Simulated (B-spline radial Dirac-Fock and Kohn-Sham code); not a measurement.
**Kohn-Sham estimates against Dirac-Fock for the levels of Sg³⁵⁺**

System: the Sg³⁵⁺ ion, [Xe] 4f14 5d3 (predicted ground configuration).

The density-functional columns are spherical, spin-unpolarised Dirac-Kohn-Sham results without Breit or QED terms: −ε is minus the orbital energy of the initial state and ΔSCF the difference of two total energies. The reference in the last column comes from Dirac-Fock ΔSCF + Breit + QED. All numbers are from an atomic code on a B-spline grid, in eV; a selection of levels is shown. The Kohn-Sham columns are given as differences from the reference. For the 1s level of heavy atoms much of the gap between ΔSCF and the reference is the Breit and QED part, -1229.7 eV here; for other levels the error of the functional can be larger.

```
level  LDA −ε − DF  LDA ΔSCF − DF  Dirac-Fock
   1s       +237.2        +1250.4    165889.5
   2s       -194.6          +19.7     33972.0
2p1/2        -83.7         +199.6     32940.1
2p3/2       -176.8          +23.1     25070.3
   3s       -150.8          -74.7      9866.8
3p1/2       -116.7          -34.3      9392.0
3p3/2       -124.8          -56.2      7494.4
3d3/2        -97.2          -16.7      6774.3
3d5/2       -102.5          -26.0      6431.4
   4s        -95.6          -55.6      3544.5
4p1/2        -81.3          -40.7      3319.4
4p3/2        -80.2          -44.0      2778.2
4d3/2        -62.2          -25.1      2429.4
4d5/2        -62.0          -26.0      2336.0
4f5/2        -39.9           -1.4      1880.9
4f7/2        -40.7           -2.8      1854.4
   5s        -32.3           -8.8      1612.7
5p1/2        -20.5           +2.7      1506.0
5p3/2        -21.9           -1.1      1333.2
   5d        -17.0           +3.0      1164.8
```

Values without a named source are computed, but for edge energies of neutral atoms, which are taken from tables.
